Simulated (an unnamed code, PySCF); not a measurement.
Ga2(mu-H)2(H)4 (Ga2H6), SMILES [GaH3].[GaH3] (of the two monomers; the molecule is their bridged dimer), neutral, multiplicity 1. Atoms are numbered in the order given.

```xyz
8

Ga     0.0000     0.0000     1.2881
Ga     0.0000     0.0000    -1.2881
H      1.1761     0.0000     0.0000
H      0.0000     1.4049     1.9381
H      0.0000    -1.4049     1.9381
H     -1.1761     0.0000     0.0000
H      0.0000     1.4049    -1.9381
H      0.0000    -1.4049    -1.9381
```
Charge 0, spin multiplicity 1.

Geometry optimised at r2SCAN-D4/def2-TZVP. The isomer is the one that the SMILES or the coordinates give; other isomers of the formula were not compared.

Vertical ionisation energy (IE) and electron affinity (EA) in eV. Rows of orbital energies are one-electron estimates. Where ΔSCF, EOM or ADC give a negative EA the extra electron is unbound and the value depends on the basis.

| level | IE | EA |
|---|---|---|
| −ε(HOMO), −ε(LUMO), r2SCAN/def2-TZVPD (PySCF) | 7.77 | 1.68 |
| −ε(HOMO), −ε(LUMO), PBE/def2-TZVPD (PySCF) | 7.45 | 1.97 |
| ΔSCF, CAM-B3LYP/def2-SVPD (unnamed code), final states of multiplicity 2 and 2 | 11.06 | -0.44 |
| ΔSCF, PBE/def2-SVPD (unnamed code), final states of multiplicity 2 and 2 | 10.25 | -0.22 |

Task: What vertical singlet–triplet gap does ΔSCF give with CAM-B3LYP/def2-SVPD (unnamed code) and with PBE/def2-SVPD (unnamed code)? (An estimate is asked for; the answer gives what the named calculation found.)

Result: 6.47 and 5.41 eV (triplet above singlet where positive).
